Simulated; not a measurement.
Calculated with an electronic-structure code (gas phase, PBE0-D4/def2-TZVP geometries, no zero-point term in ΔE). CBS: MP2 limit from def2 TZ/QZ plus the TZ coupled-cluster correction, frozen cores. This one scheme is used for every species. Functionals use def2-TZVPP. HSE06 is defined as in plane-wave codes. For Ga outer-core shells are correlated without core-valence functions, which leaves a few kJ/mol of doubt a bond. Scalar relativity is left out up to krypton. Each species was taken in one conformer, which may not be the lowest.

Consider the ligand exchange at a Ga–C bond: `N#[C][GaH][F]` + H₂S → `[F][GaH][SH]` + `C#N`.

`N#[C][GaH][F]`:

Cartesian coordinates in Å:
```
N 0.331 1.278 2.007
C 0.178 0.667 1.042
Ga -0.005 -0.327 -0.604
F -1.482 -1.247 -0.659
H 0.978 -0.370 -1.787
```

H₂S:

Cartesian coordinates in Å:
```
S 0.078 -0.189 -0.585
H -0.822 -0.467 0.370
H 0.744 0.657 0.215
```

`[F][GaH][SH]`:

```xyz
5

F    -1.438   -0.349   -0.979
Ga   -0.139    0.585   -0.258
S     1.164   -0.606    1.026
H    -0.040    2.094   -0.583
H     0.454   -1.724    0.793
```

`C#N`:

Cartesian coordinates in Å:
```
C 0.000 -0.001 0.026
N 0.000 0.021 -1.120
H 0.000 -0.021 1.094
```

| level | ΔE (kJ/mol) |
| --- | --- |
| PBE-D4 | -62.5 |
| B2PLYP | -55.5 |
| r2SCANh | -61.8 |
| HSE06 | -60.5 |
| BHLYP | -55.5 |
| RPA@PBE/def2-TZVPP | -45.7 |
| MP2/def2-SVP | -56.6 |
| CCSD/CBS(def2) | -56.3 |

Task: What does CCSD(T)/CBS give? (An estimate is asked.)

Result: Computed: -57.3 kJ/mol. The listed levels differ from it by -5.2, 1.8, -4.5, -3.2, 1.8, 11.6, 0.7, 1.0 kJ/mol.

Largest T1 diagnostic among the species: 0.015.

Leaving LDA and LC-ωPBE aside and taking each functional with its dispersion term where it has one, the values, not all of them listed here, spread over 8.0 kJ/mol, from PBE-D4 to ωB97X-V. LDA lies −3.8 kJ/mol from PBE without D4.

CCSD(T)/CBS has its own doubt, a few kJ/mol and more with outer-core shells, so smaller differences from it don't rank the levels.

Wall-clock times of runs on species here (3 to 5 atoms): PBE-D4/def2-TZVPP single point (4 runs), 0.2 to 3 s each; PBE0-D4/def2-TZVPP single point (4 runs), 0.25 to 3.1 s each; wB97X-V/def2-TZVPP single point (4 runs), 0.45 to 8 s each; LC-wPBE/def2-TZVPP single point, 3.2 s; CCSD(T)/def2-TZVPP single point (4 runs), 0.3 to 28 s each; PBE0-D4/def2-TZVP vibrational analysis (4 runs), 2.9 to 77 s each. They ran on 2 threads (processor not recorded). The program was a development build.
